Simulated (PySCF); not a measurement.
## Steps of a relaxation of [Ra(CH3)3]−

[Ra(CH3)3]− (singlet; a saddle point, relaxed within its symmetry). PySCF 2.14.0, RKS PBE0, Ra CRENBL with ECP78, C def2-SVP, H def2-SVP; non-relativistic Hamiltonian with scalar-relativistic core potentials where named; density fitting; no spin-orbit coupling. Origin of the start: template. Columns: position (Å) and force (eV/Å). Energies are counted from the last step; some of the 9 steps are shown. Forces carry noise of the integration grid, about 0.01 to 0.03 eV/Å.

Run from Python with OMP_NUM_THREADS=2. Where DIIS fails, smearing, a level shift and second-order steps follow.
It took 50 s on 2 threads of Intel(R) Xeon(R) Platinum 8488C (Sapphire Rapids), on a shared host, from the converged density of the start.

```xyz
13
step 0  E = 0.320 eV
Ra    0.0000    0.0000    0.0000     0.00    0.00    0.00
C     2.8025    0.0000    0.0000    -0.73   -0.07    0.00
H     3.1658    0.5138   -0.8900     0.47    0.29   -0.45
H     3.1658    0.5138    0.8900     0.47    0.29    0.45
H     3.1658   -1.0277    0.0000     0.47   -0.52    0.00
C    -1.4012    2.4270    0.0000     0.42   -0.59    0.00
H    -2.0279    2.4847   -0.8900    -0.49    0.26   -0.45
H    -2.0279    2.4847    0.8900    -0.49    0.26    0.45
H    -0.6929    3.2555    0.0000     0.22    0.67    0.00
C    -1.4013   -2.4270    0.0000     0.31    0.66    0.00
H    -1.1379   -2.9986   -0.8900     0.02   -0.56   -0.45
H    -1.1379   -2.9986    0.8900     0.02   -0.56    0.45
H    -2.4729   -2.2278    0.0000    -0.69   -0.14    0.00
```

```xyz
13
step 3  E = 0.034 eV
Ra    0.0000    0.0000    0.0000     0.00    0.00    0.00
C     2.8674   -0.0059    0.0000     0.47    0.01    0.00
H     3.3276    0.5137   -0.8826    -0.07   -0.11    0.17
H     3.3276    0.5137    0.8826    -0.07   -0.11   -0.17
H     3.3362   -1.0250    0.0000    -0.05    0.21    0.00
C    -1.4286    2.4861    0.0000    -0.24    0.40    0.00
H    -2.1086    2.6249   -0.8826     0.13    0.00    0.17
H    -2.1086    2.6249    0.8826     0.13    0.00   -0.17
H    -0.7804    3.4017    0.0000    -0.15   -0.15    0.00
C    -1.4388   -2.4802    0.0000    -0.23   -0.41    0.00
H    -1.2189   -3.1386   -0.8826    -0.06    0.11    0.17
H    -1.2189   -3.1386    0.8826    -0.06    0.11   -0.17
H    -2.5558   -2.3767    0.0000     0.20   -0.06    0.00
```

```xyz
13
step 5  E = 0.002 eV
Ra    0.0000    0.0000    0.0000     0.00    0.00    0.00
C     2.9218   -0.0070    0.0000     0.07   -0.01    0.00
H     3.3822    0.5077   -0.8751    -0.01    0.02   -0.03
H     3.3822    0.5077    0.8751    -0.01    0.02    0.03
H     3.3974   -1.0141    0.0000     0.00   -0.04    0.00
C    -1.4548    2.5338    0.0000    -0.03    0.07    0.00
H    -2.1307    2.6752   -0.8751    -0.01   -0.02   -0.03
H    -2.1307    2.6752    0.8751    -0.01   -0.02    0.03
H    -0.8205    3.4493    0.0000     0.04    0.02    0.00
C    -1.4669   -2.5269    0.0000    -0.04   -0.06    0.00
H    -1.2514   -3.1829   -0.8751     0.02    0.00   -0.03
H    -1.2514   -3.1829    0.8751     0.02    0.00    0.03
H    -2.5769   -2.4352    0.0000    -0.03    0.02    0.00
```

Task: Where does the relaxation end?

Result: It converges at step 8 in C3h:
```xyz
13
step 8  E = 0
Ra    0.0000    0.0000    0.0000
C     2.9341   -0.0083    0.0000
H     3.3869    0.5094   -0.8778
H     3.3869    0.5094    0.8778
H     3.4062   -1.0176    0.0000
C    -1.4599    2.5452    0.0000
H    -2.1346    2.6785   -0.8778
H    -2.1346    2.6785    0.8778
H    -0.8219    3.4587    0.0000
C    -1.4743   -2.5369    0.0000
H    -1.2523   -3.1878   -0.8778
H    -1.2523   -3.1878    0.8778
H    -2.5844   -2.4411    0.0000
```

Task: How did the contacts change?

Result: 
| contact | start (Å) | end (Å) |
| --- | --- | --- |
| Ra1–C2 (CH3) | 2.802 | 2.934 |
| Ra1–C6 (CH3) | 2.802 | 2.934 |
| Ra1–C10 (CH3) | 2.802 | 2.934 |
